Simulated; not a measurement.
## Ligand exchange: SiH2(CH3)2 + C3H6I2 → SiH(CH3)2I + C3H7I

Species: SiH2(CH3)2 (dimethylsilane), singlet; C3H6I2 (1,2-diiodopropane) `CC(I)CI`, singlet; SiH(CH3)2I, singlet; C3H7I `CC(C)I`, singlet. The partners trade H for I: Si–H and C–I bonds give way to Si–I and C–H.

Shapes, held fixed at every level: PBE0-D4/def2-TZVP. Flexible molecules stand in one conformer, not always the lowest. Programs: an electronic-structure code. The zero-point and thermal change to 298 K, harmonic and unscaled (PBE0-D4/def2-TZVP), is +7.5 kJ/mol.

(1) Estimate ΔH(298 K) of this reaction.

Answers

(1) The highest level, CCSD(T)/def2-TZVPP, gives ΔH(298 K) = -124.3 kJ/mol; the levels span -145.2 to -124.3. The column of differences is taken from that level and isn't an error. No measured value is set beside it here. For atoms past krypton def2 sets carry core potentials with scalar relativity. Outer-core shells of I are correlated, in sets that cover them unevenly. CCSD(T)/def2-TZVPP lies outside the range of all other levels here, so it shouldn't be taken on trust.

| level | kind | ΔH(298 K) (kJ/mol) | less CCSD(T)/def2-TZVPP |
| --- | --- | --- | --- |
| HF/def2-SVP | Hartree–Fock | -145.2 | -20.9 |
| r2SCAN-D4/def2-TZVPP | meta-GGA | -132.8 | -8.5 |
| r2SCAN0-D4/def2-TZVPP | global hybrid | -138.2 | -13.9 |
| wB97M-V/def2-TZVPP | range-separated hybrid | -133.7 | -9.4 |
| wB97X-V/def2-TZVPP | range-separated hybrid | -132.9 | -8.6 |
| B2PLYP/def2-TZVPP | double hybrid | -128.0 | -3.7 |
| CCSD(T)/def2-TZVPP | coupled cluster or CI | -124.3 | 0.0 |

Timing: 32 timed runs behind this (inputs of 11 atoms) needed 1.9 s to 3.8 min of wall time each (median 6.5 s), on 2 to 4 threads of AMD EPYC 7R13 or Arm Neoverse V2 (where recorded), plus one NVIDIA H100 GPU for 8 of the runs. Some hosts and some GPUs were shared, and the program was a development build.
